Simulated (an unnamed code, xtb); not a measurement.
One start relaxed at several levels (xtb for GFN2-xTB, else the unnamed code in def2-TZVP; the unnamed code runs restricted): C5H10S, drawn as CC1(S)CCC1.

```xyz
16

C     -0.0355     0.4566    -0.2409
C     -0.0810    -0.8842     1.4474
C     -0.9598    -0.6722     0.2204
C      0.8426     0.2396     0.9930
S     -0.8556     2.0918    -0.2369
C      0.6818     0.1701    -1.5660
H     -0.6089    -0.6453     2.3966
H      0.4215    -1.8761     1.4455
H     -1.9823    -0.3305     0.4934
H     -0.9605    -1.5583    -0.4522
H      1.8665    -0.1286     0.7608
H      0.8383     1.0959     1.7025
H     -1.7491     1.7367    -1.2655
H     -0.0496     0.1756    -2.4014
H      1.1829    -0.8217    -1.5415
H      1.4486     0.9507    -1.7553
```
Charge 0, spin multiplicity 1.

Bonds are judged by distance (1.2 times the sum of covalent radii, 1.32 for bridging hydrogen, 1.5 where pieces are held stiffly; atoms across a flat four-ring of two O, N, S or halogen bridges, and doubly bridged s-block atoms, are not joined).

| level | first stationary point | lowering from it (kcal/mol) | final structure | point group | C–C bonds (Å) | C–S bonds (Å) | C–H bonds (Å) | lowest mode (cm⁻¹) | rough cost (core-s, shared machine) |
|---|---|---|---|---|---|---|---|---|---|
| GFN2-xTB | minimum | 0.0 | same bonds | C1 | 1.516 to 1.539 | 1.841 | 1.087 to 1.089 | 87 | - |
| PBE0-D3(BJ) | minimum | 0.0 | same bonds | C1 | 1.515 to 1.547 | 1.813 | 1.090 to 1.094 | 151 | 1000 |

GFN2-xTB: Another start of this set ends 3.39 kcal/mol lower at this level (CC1(C)CCS1; C1).
PBE0-D3(BJ): Another start of this set ends 10.6 kcal/mol lower at this level (C[C@@H]1SC1(C)C; C1).
